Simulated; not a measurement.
`FB(F)Br` + `C[SeH]` → `C[Se]B(F)F` + HBr at 500 K and 1 bar (ligand exchange at a B–Br bond).

Calculated with an electronic-structure code (gas phase, PBE0-D4/def2-TZVP geometries, no zero-point term in ΔE). CBS: MP2 limit from def2 TZ/QZ plus the TZ coupled-cluster correction, frozen cores. For Br, Se outer-core shells are correlated without core-valence functions, which leaves a few kJ/mol of doubt a bond. Scalar relativity is left out up to krypton. One conformer a species, not always the lowest.

| species | CCSD(T)/CBS energy (Eh) | H − E (kJ/mol) | S (J/(mol·K)) |
| --- | --- | --- | --- |
| `FB(F)Br` | -2797.85348 | 52.6 | 319.4 |
| `C[SeH]` | -2441.15625 | 142.1 | 299.3 |
| `C[Se]B(F)F` | -2665.08866 | 165.8 | 399.1 |
| HBr | -2573.91920 | 30.5 | 213.7 |

H − E and S are ideal-gas, rigid-rotor, harmonic terms from PBE0-D4/def2-TZVP, for one conformer and one mirror image of each species. 1 Eh = 2625.50 kJ/mol, R = 8.31446 J/(mol·K).

Problem. By hand: ΔE, ΔH, ΔS and ΔG.

Solution. ΔE = (-2665.08866) + (-2573.91920) − (-2797.85348) − (-2441.15625) = 0.00187 Eh = 4.9 kJ/mol. Δ(H − E) = 165.8 + 30.5 − 52.6 − 142.1 = 1.6, so ΔH = 6.5 kJ/mol. ΔS = 399.1 + 213.7 − 319.4 − 299.3 = -5.9 J/(mol·K). ΔG = 6.5 − 500 × (-5.9)/1000 = 9.4 kJ/mol.

Problem. By hand: the equilibrium constant, and the temperature at which ΔG would vanish if ΔH and ΔS stayed fixed.

Solution. log₁₀ K = −ΔG/(RT ln 10) = -1.0. ΔH and −TΔS have one sign here, so there is no such temperature. One of them is within its doubt of zero, so this could turn.

TΔS isn't small against ΔH here. A doubt of 5 kJ/mol in ΔE shifts log₁₀ K by 0.5 here. Other conformers and mirror images would add mixing entropy, several J/(mol·K) or more a flexible species. These are equilibria of isolated gas molecules and say nothing of rates. Largest T1 diagnostic: 0.011 (customary marks: 0.02 for closed shells, 0.045 for open ones).

Wall times of runs on species here (2 to 8 atoms): PBE0-D4/def2-TZVP relaxation (4 runs), 2.5 to 24 s each; PBE0-D4/def2-TZVP vibrational analysis (4 runs), 3.5 s to 1.8 min each. They ran on 2 to 4 threads of various AMD EPYC and Arm Neoverse processors (where recorded). Some hosts were shared, and the program was a development build.
